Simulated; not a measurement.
Reactions of `Cl[SiH2]S[Si](Cl)(Cl)Cl`.

Gas-phase electronic energies from the program, PBE0-D4/def2-TZVP geometries. CBS: MP2 limit from def2 TZ/QZ plus the TZ coupled-cluster correction, frozen cores. This one scheme is used for every species. Functionals use def2-TZVPP. Elements past krypton have def2 core potentials. For Ge, I, Te outer-core shells are correlated without core-valence functions, which leaves a few kJ/mol of doubt a bond. Scalar relativity is left out up to krypton. One conformer a species, not always the lowest.

```json
{"reaction": "`Cl[SiH2]S[Si](Cl)(Cl)Cl` + `[SH][GeH3]` → `Cl[SiH2][S][GeH3]` + `S[Si](Cl)(Cl)Cl`", "B2PLYP (kJ/mol)": "-3", "PBE0-D4 (kJ/mol)": "2", "ωB97X-V (kJ/mol)": "1", "MP2/CBS(def2) (kJ/mol)": "1"}
{"reaction": "`Cl[SiH2]S[Si](Cl)(Cl)Cl` + `CO[SiH3]` → `[SiH3]OC[SiH2]Cl` + `S[Si](Cl)(Cl)Cl`", "B2PLYP (kJ/mol)": "70", "PBE0-D4 (kJ/mol)": "79", "ωB97X-V (kJ/mol)": "73", "MP2/CBS(def2) (kJ/mol)": "85"}
{"reaction": "`Cl[SiH2]S[Si](Cl)(Cl)Cl` + `NBO` → `NBO[SiH2]Cl` + `S[Si](Cl)(Cl)Cl`", "B2PLYP (kJ/mol)": "-49", "PBE0-D4 (kJ/mol)": "-28", "ωB97X-V (kJ/mol)": "-41", "MP2/CBS(def2) (kJ/mol)": "-32"}
{"reaction": "`Cl[SiH2]S[Si](Cl)(Cl)Cl` + HI → `Cl[Si](Cl)(Cl)I` + `S[SiH2]Cl`", "B2PLYP (kJ/mol)": "-17", "PBE0-D4 (kJ/mol)": "-10", "ωB97X-V (kJ/mol)": "-10", "MP2/CBS(def2) (kJ/mol)": "-16"}
{"reaction": "`Cl[SiH2]S[Si](Cl)(Cl)Cl` + HCl → silicon tetrachloride + `S[SiH2]Cl`", "B2PLYP (kJ/mol)": "-37", "PBE0-D4 (kJ/mol)": "-24", "ωB97X-V (kJ/mol)": "-31", "MP2/CBS(def2) (kJ/mol)": "-23"}
{"reaction": "`Cl[SiH2]S[Si](Cl)(Cl)Cl` + silanol → `[SiH3]O[Si](Cl)(Cl)Cl` + `S[SiH2]Cl`", "B2PLYP (kJ/mol)": "-75", "PBE0-D4 (kJ/mol)": "-55", "ωB97X-V (kJ/mol)": "-68", "MP2/CBS(def2) (kJ/mol)": "-56"}
{"reaction": "`Cl[SiH2]S[Si](Cl)(Cl)Cl` + CH₃OH → `CO[Si](Cl)(Cl)Cl` + `S[SiH2]Cl`", "B2PLYP (kJ/mol)": "-62", "PBE0-D4 (kJ/mol)": "-41", "ωB97X-V (kJ/mol)": "-55", "MP2/CBS(def2) (kJ/mol)": "-43"}
{"reaction": "`Cl[SiH2]S[Si](Cl)(Cl)Cl` + H₂Te → `Cl[Si](Cl)(Cl)[TeH]` + `S[SiH2]Cl`", "B2PLYP (kJ/mol)": "3", "PBE0-D4 (kJ/mol)": "8", "ωB97X-V (kJ/mol)": "9", "MP2/CBS(def2) (kJ/mol)": "4"}
{"reaction": "`Cl[SiH2]S[Si](Cl)(Cl)Cl` + CH₃NH₂ → `CN[SiH2]Cl` + `S[Si](Cl)(Cl)Cl`", "B2PLYP (kJ/mol)": "-10", "PBE0-D4 (kJ/mol)": "4", "ωB97X-V (kJ/mol)": "-4", "MP2/CBS(def2) (kJ/mol)": "4"}
{"reaction": "`Cl[SiH2]S[Si](Cl)(Cl)Cl` + `C=CNC` → `C=CN(C)[SiH2]Cl` + `S[Si](Cl)(Cl)Cl`", "B2PLYP (kJ/mol)": "-11", "PBE0-D4 (kJ/mol)": "1", "ωB97X-V (kJ/mol)": "-7", "MP2/CBS(def2) (kJ/mol)": "-7"}
```

Task: Give the CCSD(T)/CBS values in the same order. (Estimate.)

Result: Computed: -1, 77, -39, -14, -26, -65, -51, 5, -1, -9 kJ/mol.

Largest T1 diagnostic: 0.012, for `NBO`.

Wall times of runs on species here (2 to 14 atoms): PBE0-D4/def2-TZVPP single point (23 runs), 0.2 to 9 s each on 2 to 4 threads, plus one NVIDIA H100 GPU for 2 of the runs; wB97X-V/def2-TZVPP single point (23 runs), 0.6 to 22 s each on 2 to 4 threads, plus one NVIDIA H100 GPU for 2 of the runs; CCSD(T)/def2-TZVPP single point (23 runs), 0.25 s to 4.9 min each on 2 to 4 threads, plus one NVIDIA H100 GPU for 3 of the runs; PBE0-D4/def2-TZVP relaxation (23 runs), 0.65 s to 2.7 min each on 2 to 4 threads, plus one NVIDIA H100 GPU for 3 of the runs; PBE0-D4/def2-TZVP vibrational analysis (20 runs), 1.5 s to 3.6 min each on 2 to 4 threads, plus one NVIDIA H100 GPU for one of the runs. They ran on various AMD EPYC and Arm Neoverse processors (where recorded). Some hosts and some GPUs were shared, and the program was a development build.
